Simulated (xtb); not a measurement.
xtb input (GFN1-xTB):

```bash
xtb mol.xyz --gfn 1 --sp --chrg 0 --uhf 1
```
mol.xyz:
```
2

Sn    -0.00000000    -0.00000000    -0.29954676
F      0.00000000     0.00000000     1.66414866
```

Output:

```
-----------------------------------------------------------
     |                   =====================                   |
     |                           x T B                           |
     |                   =====================                   |
     |                         S. Grimme                         |
     |          Mulliken Center for Theoretical Chemistry        |
     |                    University of Bonn                     |
      -----------------------------------------------------------

   xtb is free software: you can redistribute it and/or modify it under
   the terms of the GNU Lesser General Public License as published by
   the Free Software Foundation, either version 3 of the License, or
   (at your option) any later version.

   xtb is distributed in the hope that it will be useful,
   but WITHOUT ANY WARRANTY; without even the implied warranty of
   MERCHANTABILITY or FITNESS FOR A PARTICULAR PURPOSE.  See the
   GNU Lesser General Public License for more details.

   Cite this work as:
   * C. Bannwarth, E. Caldeweyher, S. Ehlert, A. Hansen, P. Pracht,
     J. Seibert, S. Spicher, S. Grimme, WIREs Comput. Mol. Sci., 2020, 11,
     e01493. DOI: 10.1002/wcms.1493

   for GFN2-xTB:
   * C. Bannwarth, S. Ehlert and S. Grimme., J. Chem. Theory Comput., 2019,
     15, 1652-1671. DOI: 10.1021/acs.jctc.8b01176
   for GFN1-xTB:
   * S. Grimme, C. Bannwarth, P. Shushkov, J. Chem. Theory Comput., 2017,
     13, 1989-2009. DOI: 10.1021/acs.jctc.7b00118
   for GFN0-xTB:
   * P. Pracht, E. Caldeweyher, S. Ehlert, S. Grimme, ChemRxiv, 2019, preprint.
     DOI: 10.26434/chemrxiv.8326202.v1
   for GFN-FF:
   * S. Spicher and S. Grimme, Angew. Chem. Int. Ed., 2020, 59, 15665-15673.
     DOI: 10.1002/anie.202004239

   for ALPB and GBSA implicit solvation:
   * S. Ehlert, M. Stahn, S. Spicher, S. Grimme, J. Chem. Theory Comput.,
     2021, 17, 4250-4261. DOI: 10.1021/acs.jctc.1c00471

   for ddCOSMO and CPCM-X implicit solvation:
   * M. Stahn, S. Ehlert, S. Grimme, J. Phys. Chem. A,
     2023, XX, XXXX-XXXX. DOI: 10.1021/acs.jpca.3c04382

   for DFT-D4:
   * E. Caldeweyher, C. Bannwarth and S. Grimme, J. Chem. Phys., 2017,
     147, 034112. DOI: 10.1063/1.4993215
   * E. Caldeweyher, S. Ehlert, A. Hansen, H. Neugebauer, S. Spicher,
     C. Bannwarth and S. Grimme, J. Chem. Phys., 2019, 150, 154122.
     DOI: 10.1063/1.5090222
   * E. Caldeweyher, J.-M. Mewes, S. Ehlert and S. Grimme, Phys. Chem. Chem. Phys.
     2020, 22, 8499-8512. DOI: 10.1039/D0CP00502A

   for sTDA-xTB:
   * S. Grimme and C. Bannwarth, J. Chem. Phys., 2016, 145, 054103.
     DOI: 10.1063/1.4959605

   in the mass-spec context:
   * V. Asgeirsson, C. Bauer and S. Grimme, Chem. Sci., 2017, 8, 4879.
     DOI: 10.1039/c7sc00601b
   * J. Koopman and S. Grimme, ACS Omega 2019, 4, 12, 15120-15133.
     DOI: 10.1021/acsomega.9b02011

   for metadynamics refer to:
   * S. Grimme, J. Chem. Theory Comput., 2019, 155, 2847-2862
     DOI: 10.1021/acs.jctc.9b00143

   for SPH calculations refer to:
   * S. Spicher and S. Grimme, J. Chem. Theory Comput., 2021, 17, 1701-1714
     DOI: 10.1021/acs.jctc.0c01306

   for ONIOM refer to:
   * C. Plett, A. Katbashev, S. Ehlert, S. Grimme, M. Bursch,
     Phys. Chem. Chem. Phys., 2023, 25, 17860-17868. DOI: 10.1039/D3CP02178E

   for DIPRO refer to:
   * J. Kohn, N. Gildemeister, S. Grimme, D. Fazzi, A. Hansen,
     J. Chem. Phys., 2023, just accepted.

   for PTB refer to:
   * S. Grimme, M. Mueller, A. Hansen, J. Chem. Phys., 2023, 158, 124111.
     DOI: 10.1063/5.0137838

   with help from (in alphabetical order)
   P. Atkinson, C. Bannwarth, F. Bohle, G. Brandenburg, E. Caldeweyher
   M. Checinski, S. Dohm, S. Ehlert, S. Ehrlich, I. Gerasimov, C. Hölzer
   A. Katbashev, J. Kohn, J. Koopman, C. Lavigne, S. Lehtola, F. März, M. Müller,
   F. Musil, H. Neugebauer, J. Pisarek, C. Plett, P. Pracht, F. Pultar,
   J. Seibert, P. Shushkov, S. Spicher, M. Stahn, M. Steiner, T. Strunk,
   J. Stückrath, T. Rose, and J. Unsleber

   ID    Z sym.   atoms
    1   50 Sn     1
    2    9 F      2

           -------------------------------------------------
          |                Calculation Setup                |
           -------------------------------------------------

           -------------------------------------------------
          |                 G F N 1 - x T B                 |
           -------------------------------------------------

        Reference                      10.1021/acs.jctc.7b00118
      * Hamiltonian:
        H0-scaling (s, p, d)           1.850000    2.250000    2.000000
        zeta-weighting                 0.000000
      * Dispersion:
        s8                             2.400000
        a1                             0.630000
        a2                             5.000000
        s9                             0.000000
      * Repulsion:
        kExp                           1.500000
        rExp                           1.000000
      * Coulomb:
        alpha                          2.000000
        third order                    atomic
        anisotropic                    false
      * Halogen bond correction:
        rad-scale                      1.300000
        damping                        0.440000

          ...................................................
          :                      SETUP                      :
          :.................................................:
          :  # basis functions                  14          :
          :  # atomic orbitals                  13          :
          :  # shells                            5          :
          :  # electrons                        11          :
          :  # halogen bonds                     0          :
          :  max. iterations                   250          :
          :  Hamiltonian                  GFN1-xTB          :
          :  restarted?                      false          :
          :  GBSA solvation                  false          :
          :  PC potential                    false          :
          :  electronic temp.          300.0000000     K    :
          :  accuracy                    1.0000000          :
          :  -> integral cutoff          0.2500000E+02      :
          :  -> integral neglect         0.1000000E-07      :
          :  -> SCF convergence          0.1000000E-05 Eh   :
          :  -> wf. convergence          0.2000000E-04 e    :
          :  Broyden damping             0.4000000          :
          :  net charge                          0          :
          :  unpaired electrons                  1          :
          ...................................................

 iter      E             dE          RMSdq      gap      omega  full diag
   1     -7.5888821 -0.758888E+01  0.390E+00    0.00       0.0  T
   2     -7.5919260 -0.304383E-02  0.283E+00    0.00       1.0  T
   3     -7.5918245  0.101489E-03  0.213E-01    0.00       1.0  T
   4     -7.5920014 -0.176953E-03  0.137E-02    0.00       5.1  T
   5     -7.5920014  0.551393E-07  0.121E-02    0.00       5.8  T
   6     -7.5920017 -0.272384E-06  0.392E-05    0.00    1805.2  T
   7     -7.5920017 -0.665246E-12  0.288E-07    0.00  100000.0  T

   *** convergence criteria satisfied after 7 iterations ***

         #    Occupation            Energy/Eh            Energy/eV
      -------------------------------------------------------------
         1        2.0000           -0.9344557             -25.4278
         2        2.0000           -0.7520360             -20.4639
         3        2.0000           -0.4831672             -13.1476
         4        2.0000           -0.4831672             -13.1476
         5        2.0000           -0.4752220             -12.9314
         6        0.5000           -0.2888407              -7.8598 (HOMO)
         7        0.5000           -0.2888407              -7.8598 (LUMO)
         8                         -0.2138976              -5.8204
         9                         -0.0998023              -2.7158
        10                         -0.0998023              -2.7158
        11                         -0.0552942              -1.5046
       ...                                ...                  ...
        13                          0.2052968               5.5864
      -------------------------------------------------------------
                  HL-Gap            0.0000000 Eh            0.0000 eV
             Fermi-level           -0.3354360 Eh           -9.1277 eV

 SCC (total)                   0 d,  0 h,  0 min,  0.003 sec
 SCC setup                      ...        0 min,  0.000 sec (  5.315%)
 Dispersion                     ...        0 min,  0.000 sec (  1.952%)
 classical contributions        ...        0 min,  0.000 sec (  1.362%)
 integral evaluation            ...        0 min,  0.001 sec ( 25.497%)
 iterations                     ...        0 min,  0.001 sec ( 42.103%)
 molecular gradient             ...        0 min,  0.000 sec ( 16.244%)
 printout                       ...        0 min,  0.000 sec (  6.953%)

         :::::::::::::::::::::::::::::::::::::::::::::::::::::
         ::                     SUMMARY                     ::
         :::::::::::::::::::::::::::::::::::::::::::::::::::::
         :: total energy              -7.591003544652 Eh    ::
         :: gradient norm              0.007233267142 Eh/a0 ::
         :: HOMO-LUMO gap              0.000000000000 eV    ::
         ::.................................................::
         :: SCC energy                -7.592001655874 Eh    ::
         :: -> electrostatic           0.033400660808 Eh    ::
         :: repulsion energy           0.001180556049 Eh    ::
         :: dispersion energy         -0.000182444827 Eh    ::
         :: halogen bond corr.         0.000000000000 Eh    ::
         :: add. restraining           0.000000000000 Eh    ::
         :: total charge               0.000000000000 e     ::
         :::::::::::::::::::::::::::::::::::::::::::::::::::::

           -------------------------------------------------
          |                Property Printout                |
           -------------------------------------------------

    * Orbital Energies and Occupations

         #    Occupation            Energy/Eh            Energy/eV
      -------------------------------------------------------------
         1        2.0000           -0.9344557             -25.4278
         2        2.0000           -0.7520360             -20.4639
         3        2.0000           -0.4831672             -13.1476
         4        2.0000           -0.4831672             -13.1476
         5        2.0000           -0.4752220             -12.9314
         6        0.5000           -0.2888407              -7.8598 (HOMO)
         7        0.5000           -0.2888407              -7.8598 (LUMO)
         8                         -0.2138976              -5.8204
         9                         -0.0998023              -2.7158
        10                         -0.0998023              -2.7158
        11                         -0.0552942              -1.5046
        12                         -0.0552942              -1.5046
        13                          0.2052968               5.5864
      -------------------------------------------------------------
                  HL-Gap            0.0000000 Eh            0.0000 eV
             Fermi-level           -0.3354360 Eh           -9.1277 eV

  Mulliken/CM5 charges         n(s)   n(p)   n(d)
     1Sn    0.37414  0.39996   1.991  1.444  0.191
     2F    -0.37414 -0.39996   1.826  5.548  0.000

Wiberg/Mayer (AO) data.
largest (>0.10) Wiberg bond orders for each atom

 ---------------------------------------------------------------------------
     #   Z sym  total        # sym  WBO       # sym  WBO       # sym  WBO
Note: The following floating-point exceptions are signalling: IEEE_DENORMAL
normal termination of xtb
 ---------------------------------------------------------------------------
     1  50 Sn   1.059 --     2 F    1.059
     2   9 F    1.059 --     1 Sn   1.059
 ---------------------------------------------------------------------------

Topologies differ in total number of bonds
Writing topology from bond orders to xtbtopo.mol

 dipole moment from electron density (au)
     X       Y       Z
  -0.0000   0.0000  -1.8744  total (Debye):    4.764

           -------------------------------------------------
          | TOTAL ENERGY               -7.591003544652 Eh   |
          | GRADIENT NORM               0.007233267142 Eh/α |
          | HOMO-LUMO GAP               0.000000000000 eV   |
           -------------------------------------------------

------------------------------------------------------------------------
------------------------------------------------------------------------
 total:
 SCF:
```
